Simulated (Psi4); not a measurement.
Al2Br4F2, singlet, at a GFN2-xTB geometry (such geometries of metal compounds can be far from the true shape); CAM-B3LYP/STO-3G (Psi4 1.11).

Here is a job for Psi4.
```
memory 2 GB

molecule mol {
0 1
Al    1.448331   -0.004568    0.006150
Al   -1.448331    0.004568   -0.006150
F     0.003603    1.155403    0.009761
Br    2.336938   -0.024576    2.046450
Br    2.354342    0.009780   -2.026529
F    -0.003603   -1.155403   -0.009761
Br   -2.354342   -0.009780    2.026529
Br   -2.336938    0.024576   -2.046450
}

set {
  basis sto-3g
  reference rks
  scf_type pk
  puream true
  d_convergence 1e-8
  dft_radial_points 99
  dft_spherical_points 590
}

energy('cam-b3lyp')
print_variables()
```

It wrote (shortened):

```
   => Loading Basis Set <=

    Name: STO-3G
    Role: ORBITAL
    Keyword: BASIS

         ---------------------------------------------------------
                                   SCF
               by Justin Turney, Rob Parrish, Andy Simmonett
                          and Daniel G. A. Smith
                              RKS Reference
         ---------------------------------------------------------

  ==> Geometry <==

    Molecular point group: ci
    Full point group: Ci

    Geometry (in Angstrom), charge = 0, multiplicity = 1:

       Center              X                  Y                   Z               Mass
    ------------   -----------------  -----------------  -----------------  -----------------
         AL           1.448331000000    -0.004568000000     0.006150000000    26.981538530000
         AL          -1.448331000000     0.004568000000    -0.006150000000    26.981538530000
         F            0.003603000000     1.155403000000     0.009761000000    18.998403162730
         BR           2.336938000000    -0.024576000000     2.046450000000    78.918337600000
         BR           2.354342000000     0.009780000000    -2.026529000000    78.918337600000
         F           -0.003603000000    -1.155403000000    -0.009761000000    18.998403162730
         BR          -2.354342000000    -0.009780000000     2.026529000000    78.918337600000
         BR          -2.336938000000     0.024576000000    -2.046450000000    78.918337600000

  Running in ci symmetry.

  Rotational constants: A =      0.01240  B =      0.00887  C =      0.00534 [cm^-1]
  Rotational constants: A =    371.59292  B =    265.87427  C =    159.96058 [MHz]
  Nuclear repulsion = 2045.191478537408557

  Charge       = 0
  Multiplicity = 1
  Electrons    = 184
  Nalpha       = 92
  Nbeta        = 92

  ==> Algorithm <==

  SCF Algorithm Type is PK.
  DIIS enabled.
  MOM disabled.
  Fractional occupation disabled.
  Guess Type is SAD.
  Energy threshold   = 1.00e-06
  Density threshold  = 1.00e-08
  Integral threshold = 1.00e-12

  ==> Primary Basis <==

  Basis Set: STO-3G
    Blend: STO-3G
    Number of shells: 48
    Number of basis functions: 100
    Number of Cartesian functions: 104
    Spherical Harmonics?: true
    Max angular momentum: 2

  ==> DFT Potential <==

   => LibXC <=

    Version 7.1.2
    S. Lehtola, C. Steigemann, M. J. T. Oliveira, and M. A. L. Marques,  SoftwareX 7, 1–5 (2018) (10.1016/j.softx.2017.11.002)

   => Composite Functional: CAM-B3LYP <=

    CAM-B3LYP Hyb-GGA Exchange-Correlation Functional

    T. Yanai, D. P. Tew, and N. C. Handy,  Chem. Phys. Lett. 393, 51 (2004) (10.1016/j.cplett.2004.06.011)

    Deriv               =              1
    GGA                 =           TRUE
    Meta                =          FALSE

    Exchange Hybrid     =           TRUE
    MP2 Hybrid          =          FALSE

   => Exchange Functionals <=

    0.3500         Becke 88 [omega = 0.3300]
    0.4600   Short-range recipe for B88 functional - erf [omega = 0.3300]

   => Exact (HF) Exchange <=

    0.4600            HF,LR [omega = 0.3300]
    0.1900               HF

   => Correlation Functionals <=

    0.1900   Vosko, Wilk & Nusair (VWN5)
    0.8100   Lee, Yang & Parr

   => LibXC Density Thresholds  <==

    XC_HYB_GGA_XC_CAM_B3LYP:  1.00E-14

   => Molecular Quadrature <=

    Radial Scheme          =       TREUTLER
    Pruning Scheme         =           NONE
    Nuclear Scheme         =       TREUTLER

    Blocking Scheme        =         OCTREE
    BS radius alpha        =              1
    Pruning alpha          =              1
    Radial Points          =             99
    Spherical Points       =            590
    Total Points           =         409452
    Total Blocks           =           3066
    Max Points             =            255
    Max Functions          =             51
    Weights Tolerance      =       1.00E-15

  ==> Integral Setup <==

  Using in-core PK algorithm.
   Calculation information:
      Number of atoms:                   8
      Number of AO shells:              48
      Number of primitives:            144
      Number of atomic orbitals:       104
      Number of basis functions:       100

      Integral cutoff                 1.00e-12
      Number of threads:                 1

  Performing in-core PK
  Using 38261325 doubles for integral storage.
  We computed 222807 shell quartets total.
  Whereas there are 692076 unique shell quartets.

  Computing range-separated integrals for PK
  We computed 222807 wK shell quartets total.
  Whereas there are 692076 wK unique shell quartets.

  ==> DiskJK: Disk-Based J/K Matrices <==

    J tasked:                  Yes
    K tasked:                  Yes
    wK tasked:                 Yes
    Omega:               3.300E-01
    Schwarz Cutoff:          1E-12

  Minimum eigenvalue in the overlap matrix is 3.5932083855E-01.
  Reciprocal condition number of the overlap matrix is 2.0276515559E-01.
    Using symmetric orthogonalization.

  ==> Pre-Iterations <==

  SCF Guess: Superposition of Atomic Densities via on-the-fly atomic UHF (no occupation information).

   -------------------------
    Irrep   Nso     Nmo
   -------------------------
     Ag        50      50
     Au        50      50
   -------------------------
    Total     100     100
   -------------------------

  ==> Iterations <==

                        Total Energy        Delta E     RMS |[F,P]|

   @RKS iter SAD: -10854.33241864194497   -1.08543e+04   0.00000e+00
   @RKS iter   1: -10860.10306126009164   -5.77064e+00   8.91430e-03 ADIIS/DIIS
   @RKS iter   2: -10860.36957042737959   -2.66509e-01   5.99594e-03 ADIIS/DIIS
   @RKS iter   3: -10860.50775524723576   -1.38185e-01   2.74270e-04 ADIIS/DIIS
   @RKS iter   4: -10860.50817974606070   -4.24499e-04   4.20388e-05 DIIS
   @RKS iter   5: -10860.50819008510371   -1.03390e-05   1.61888e-05 DIIS
   @RKS iter   6: -10860.50819156340913   -1.47831e-06   1.24155e-06 DIIS
   @RKS iter   7: -10860.50819157855585   -1.51467e-08   7.15845e-08 DIIS
   @RKS iter   8: -10860.50819157859587   -4.00178e-11   8.59486e-09 DIIS
  Energy and wave function converged.

  ==> Post-Iterations <==

   Electrons on quadrature grid:
      Ntotal   =  184.0000237190 ; deviation = 2.372e-05

    Orbital Energies [Eh]
    ---------------------

    Doubly Occupied:

       1Ag  -477.304667     1Au  -477.304667     2Au  -477.304667
       2Ag  -477.304667     3Ag   -60.398805     3Au   -60.398792
       4Au   -60.398753     4Ag   -60.398751     5Au   -55.620516
       5Ag   -55.620445     6Ag   -55.581302     6Au   -55.581301
       7Au   -55.581300     7Ag   -55.581300     8Ag   -55.577866
       8Au   -55.577866     9Au   -55.577865     9Ag   -55.577865
      10Au   -55.577771    10Ag   -55.577771    11Ag   -55.577771
      11Au   -55.577770    12Ag   -24.484546    12Au   -24.484091
      13Ag    -7.988516    13Au    -7.988503    14Au    -7.988466
      14Ag    -7.988463    15Ag    -5.956514    15Au    -5.956468
      16Au    -5.956372    16Ag    -5.956367    17Ag    -5.941450
      17Au    -5.941447    18Au    -5.941291    18Ag    -5.941290
      19Au    -5.941037    19Ag    -5.941013    20Ag    -5.940962
      20Au    -5.940953    21Au    -4.160149    21Ag    -4.159283
      22Ag    -2.647841    22Au    -2.647690    23Au    -2.646676
      23Ag    -2.646387    24Au    -2.646054    24Ag    -2.645749
      25Ag    -1.661559    25Au    -1.661498    26Ag    -1.661229
      26Au    -1.661228    27Ag    -1.657419    27Au    -1.657415
      28Au    -1.657235    28Ag    -1.657235    29Au    -1.657115
      29Ag    -1.657089    30Au    -1.657011    30Ag    -1.657010
      31Au    -1.647065    31Ag    -1.647065    32Au    -1.647065
      32Ag    -1.647065    33Ag    -1.647055    33Au    -1.647055
      34Ag    -1.647055    34Au    -1.647055    35Ag    -1.230039
      35Au    -1.193275    36Au    -0.735343    36Ag    -0.731299
      37Au    -0.714705    37Ag    -0.712522    38Au    -0.518332
      38Ag    -0.473531    39Ag    -0.452318    39Au    -0.406996
      40Ag    -0.374985    41Ag    -0.359813    40Au    -0.350020
      41Au    -0.349981    42Ag    -0.322537    42Au    -0.301357
      43Au    -0.272814    43Ag    -0.263770    44Ag    -0.262491
      44Au    -0.259673    45Au    -0.255323    45Ag    -0.254956
      46Au    -0.254439    46Ag    -0.253136

    Virtual:

      47Ag     0.139054    47Au     0.176258    48Au     0.203506
      48Ag     0.296014    49Ag     0.330670    49Au     0.393853
      50Au     0.402864    50Ag     0.409165

    Final Occupation by Irrep:
             Ag    Au
    DOCC [    46,   46 ]
    NA   [    46,   46 ]
    NB   [    46,   46 ]

  @RKS Final Energy: -10860.50819157859587

   => Energetics <=

    Nuclear Repulsion Energy =           2045.1914785374085568
    One-Electron Energy =              -19282.7330377153484733
    Two-Electron Energy =                6708.9886737920460291
    DFT Exchange-Correlation Energy =    -331.9553061927040858
    Empirical Dispersion Energy =           0.0000000000000000
    VV10 Nonlocal Energy =                  0.0000000000000000
    Total Energy =                     -10860.5081915785958699

Computation Completed

Properties will be evaluated at   0.000000,   0.000000,   0.000000 [a0]

Properties computed using the SCF density matrix

 Multipole Moments:

 ------------------------------------------------------------------------------------
     Multipole            Electronic (a.u.)      Nuclear  (a.u.)        Total (a.u.)
 ------------------------------------------------------------------------------------

 L = 1.  Multiply by 2.5417464519 to convert [e a0] to [Debye]
 Dipole X            :          0.0000000            0.0000000            0.0000000
 Dipole Y            :          0.0000000            0.0000000            0.0000000
 Dipole Z            :          0.0000000            0.0000000            0.0000000
 Magnitude           :                                                    0.0000000

 ------------------------------------------------------------------------------------

  Variable Map:
  ----------------------------------------------------------------------------
  "CURRENT ENERGY"              =>  -10860.508191578596
  "CURRENT REFERENCE ENERGY"    =>  -10860.508191578596
  "DD SOLVATION ENERGY"         =>       0.000000000000
  "DFT FUNCTIONAL TOTAL ENERGY" =>  -10860.508191578596
  "DFT TOTAL ENERGY"            =>  -10860.508191578596
  "DFT VV10 ENERGY"             =>       0.000000000000
  "DFT XC ENERGY"               =>    -331.955306192704
  "GRID ELECTRONS ALPHA"        =>      92.000011859475
  "GRID ELECTRONS BETA"         =>      92.000011859475
  "GRID ELECTRONS TOTAL"        =>     184.000023718950
  "NUCLEAR REPULSION ENERGY"    =>    2045.191478537409
  "ONE-ELECTRON ENERGY"         =>  -19282.733037715348
  "PCM POLARIZATION ENERGY"     =>       0.000000000000
  "PE ENERGY"                   =>       0.000000000000
  "SCF ITERATION ENERGY"        =>  -10860.508191578596
  "SCF ITERATIONS"              =>       8.000000000000
  "SCF TOTAL ENERGY"            =>  -10860.508191578596
  "TWO-ELECTRON ENERGY"         =>    6708.988673792046
  "XC GRID RADIAL POINTS"       =>      99.000000000000
  "XC GRID SPHERICAL POINTS"    =>     590.000000000000
  "XC GRID TOTAL POINTS"        =>  409452.000000000000

  Array Variable Map:
  ----------------------------------------------------------------------------
  "CURRENT DIPOLE"              =>       0.000000000000 ... 0.000000000000 1 by 3
  "SCF DIPOLE"                  =>       0.000000000000 ... 0.000000000000 1 by 3
  "SCF TOTAL ENERGIES"          =>  -10854.332418641945 ... -10860.508191578596 1 by 9
```
